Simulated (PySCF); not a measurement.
# C2H9FGe2

The system: C2H9FGe2, a small molecule; neutral, singlet. The structure, one conformer, was relaxed in the gas phase by PBE0-D3(BJ)/def2-SVP. No frequency run checks that it is a minimum.

SMILES: C[C](F)([GeH3])[GeH3]

Coordinates in Å:
```
C1     -0.279    0.252    0.067
C2      0.269    0.441    1.467
Ge3     0.952    0.960   -1.316
Ge4    -0.801   -1.628   -0.284
F5     -1.460    1.005   -0.047
H6      0.483    1.504    1.665
H7     -0.455    0.097    2.224
H8      1.202   -0.127    1.601
H9      2.280    0.179   -1.274
H10     0.310    0.812   -2.705
H11     1.215    2.447   -1.015
H12     0.444   -2.534   -0.214
H13    -1.439   -1.733   -1.678
H14    -1.815   -2.057    0.793
```

Shieldings: GIAO PBE0/pcSseg-1. Shifts are against computed references at the same level: C TMS (σ 184.4 ppm), H TMS (σ 31.27 ppm). Core levels by delta-SCF with SCAN, pcX-2 on the ionised atom and pcseg-1 elsewhere, spin-free X2C; from the vacuum level, for chosen atoms.

**Question.** Give the NMR and core-level values of the distinct atoms.

**Answer.** 
| atoms | bonded to | σ (ppm) | δ (ppm) | core level (eV) |
| --- | --- | --- | --- | --- |
| C1 | 1 C + 1 F + 2 Ge | 92.8 | 91.6 | 1s 292.06 |
| C2 | 1 C + 3 H | 157.4 | 27.0 | 1s 290.99 |
| Ge3 Ge4 | 1 C + 3 H | 1536.3 | - | - |
| F5 | 1 C | 400.8 | - | 1s 691.83 |
| H6 H7 H8 | 1 C | 29.40 | 1.86 | - |
| H9 H10 H11 | 1 Ge | 27.22 | 4.05 | - |
| H12 H13 H14 | 1 Ge | 27.21 | 4.05 | - |

Values are those of this one static structure, with the three H of a rotating XH3 group averaged; atoms that internal rotation interchanges would show their mean in an NMR spectrum.

**Question.** Which of C1, C2 holds its core electrons tightest, and by how much against the loosest?

**Answer.** C1 (bonded to 1 C + 1 F + 2 Ge), by 1.07 eV over C2 (bonded to 1 C + 3 H).

**Question.** By CAM-B3LYP/def2-SVPD (TDDFT singlets, Tamm-Dancoff triplets, ionisation by delta-SCF), where does absorption start, and what does vertical ionisation take?

**Answer.** The lowest singlet lies at 6.94 eV (f 0.030), the strongest of the first 6 at 7.49 eV (f 0.299), the lowest triplet at 6.49 eV; vertical ionisation takes 9.66 eV.

Shieldings and excitations lack spin-orbit coupling, which matters at and next to atoms heavier than Zn.

Cost: 3 timed runs behind this (inputs of 14 atoms) took 35 to 98 s of wall time each, on one thread of Arm Neoverse V1. Among them: PBE0/pcSseg-1 NMR shielding, 39 s; TDDFT CAM-B3LYP/def2-SVPD, 98 s. Each time covers all that its run computed. The hosts were shared, so the times are rough.
